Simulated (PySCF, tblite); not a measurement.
Parent: `[CH2:1]=[CH:2]/[CH:3]=[N:4]/[NH2:5]` with C1–C2–C3–N4 179°, C3–N4–N5–H 17° and 158°, C3H6N2.

Structures optimised with GFN2-xTB, isolated species. One conformer each, not checked by frequencies here.

```tsv
coordinate of the parent	value
C1=C2	1.330 Å
C2–C3	1.438 Å
C3=N4	1.275 Å
N4–N5	1.336 Å
C1–C2–C3	123.6°
C2–C3–N4	120.2°
C3–N4–N5	120.6°
```

Q: How does the shared frame change in `[CH2:1]=[CH:2]/[C:3]([CH2:4][CH:5]([CH3:6])[CH3:7])=[N:8]/[NH2:9]` with C1–C2–C3–C4 1°, C2–C3–C4–C5 -104°, C3–C4–C5–C6 69°, C3–N8–N9–H 160° and 22°, C7H14N2? Atoms pair as C1 = C1, C2 = C2, C3 = C3, N4 = N8, N5 = N9 (parent first).

A: 
```json
{"parent": "C1=C2", "relative": "C1=C2", "value in the relative": "1.329 Å", "change": "-0.001"}
{"parent": "C2–C3", "relative": "C2–C3", "value in the relative": "1.452 Å", "change": "+0.014"}
{"parent": "C3=N4", "relative": "C3=N8", "value in the relative": "1.283 Å", "change": "+0.008"}
{"parent": "N4–N5", "relative": "N8–N9", "value in the relative": "1.343 Å", "change": "+0.007"}
{"parent": "C1–C2–C3", "relative": "C1–C2–C3", "value in the relative": "127.4°", "change": "+3.8"}
{"parent": "C2–C3–N4", "relative": "C2–C3–N8", "value in the relative": "114.0°", "change": "-6.2"}
{"parent": "C3–N4–N5", "relative": "C3–N8–N9", "value in the relative": "123.0°", "change": "+2.4"}
```

Of the parent's bonds, C2–C3 changes most (+0.014 Å). Bonds of the relative outside the shared frame: C3–C4 1.509, C4–C5 1.539, C5–C6 1.526, C5–C7 1.527 Å.

Q: How does the shared frame change in `[CH2:1]=[CH:2]/[C:3]([CH2:4][C:5]([CH3:6])([CH3:7])[CH3:8])=[N:9]/[NH2:10]` with C1–C2–C3–C4 -7°, C2–C3–C4–C5 -93°, C3–N9–N10–H 159° and 21°, C8H16N2? Atoms pair as C1 = C1, C2 = C2, C3 = C3, N4 = N9, N5 = N10 (parent first).

A: 
```csv
parent,relative,value in the relative,change
C1=C2,C1=C2,1.329 Å,-0.001
C2–C3,C2–C3,1.454 Å,+0.016
C3=N4,C3=N9,1.282 Å,+0.007
N4–N5,N9–N10,1.341 Å,+0.005
C1–C2–C3,C1–C2–C3,127.9°,+4.3
C2–C3–N4,C2–C3–N9,113.0°,-7.2
C3–N4–N5,C3–N9–N10,124.1°,+3.5
```

Of the parent's bonds, C2–C3 changes most (+0.016 Å). Bonds of the relative outside the shared frame: C3–C4 1.510, C4–C5 1.546, C5–C6 1.530, C5–C7 1.532, C5–C8 1.529 Å.

Q: How does the shared frame change in `[CH2:1]=[CH:2][C:3]([CH:4]=[CH2:5])=[N:6][NH2:7]` with C1–C2–C3–C4 -138°, C2–C3–C4–C5 8°, C3–N6–N7–H 19° and 158°, C5H8N2? Atoms pair as C1 = C5, C2 = C4, C3 = C3, N4 = N6, N5 = N7 (parent first).

A: 
```json
{"parent": "C1=C2", "relative": "C5=C4", "value in the relative": "1.329 Å", "change": "-0.001"}
{"parent": "C2–C3", "relative": "C4–C3", "value in the relative": "1.454 Å", "change": "+0.016"}
{"parent": "C3=N4", "relative": "C3=N6", "value in the relative": "1.287 Å", "change": "+0.012"}
{"parent": "N4–N5", "relative": "N6–N7", "value in the relative": "1.338 Å", "change": "+0.002"}
{"parent": "C1–C2–C3", "relative": "C5–C4–C3", "value in the relative": "125.4°", "change": "+1.8"}
{"parent": "C2–C3–N4", "relative": "C4–C3–N6", "value in the relative": "115.2°", "change": "-5.0"}
{"parent": "C3–N4–N5", "relative": "C3–N6–N7", "value in the relative": "123.1°", "change": "+2.5"}
```

Of the parent's bonds, C2–C3 changes most (+0.016 Å). Bonds of the relative outside the shared frame: C1=C2 1.327, C2–C3 1.471 Å.

Q: How does the shared frame change in `[CH2:1]=[CH:2]/[C:3]([CH3:4])=[N:5]\[NH2:6]` with C1–C2–C3–C4 3°, C3–N5–N6–H -22° and -160°, C4H8N2? Atoms pair as C1 = C1, C2 = C2, C3 = C3, N4 = N5, N5 = N6 (parent first).

A: 
```json
{"parent": "C1=C2", "relative": "C1=C2", "value in the relative": "1.330 Å", "change": "0.000"}
{"parent": "C2–C3", "relative": "C2–C3", "value in the relative": "1.456 Å", "change": "+0.018"}
{"parent": "C3=N4", "relative": "C3=N5", "value in the relative": "1.281 Å", "change": "+0.006"}
{"parent": "N4–N5", "relative": "N5–N6", "value in the relative": "1.343 Å", "change": "+0.007"}
{"parent": "C1–C2–C3", "relative": "C1–C2–C3", "value in the relative": "125.2°", "change": "+1.6"}
{"parent": "C2–C3–N4", "relative": "C2–C3–N5", "value in the relative": "126.2°", "change": "+6.0"}
{"parent": "C3–N4–N5", "relative": "C3–N5–N6", "value in the relative": "124.3°", "change": "+3.7"}
```

Of the parent's bonds, C2–C3 changes most (+0.018 Å). Bonds of the relative outside the shared frame: C3–C4 1.501 Å.

All values are computed, not measured.

Timing: 4 of the runs behind this (inputs of 11 to 26 atoms) took 0.32 to 48 s of wall time each, on one thread of Arm Neoverse V1 or Intel Xeon Platinum 8488C (where recorded). Some hosts were shared, so the times are rough.
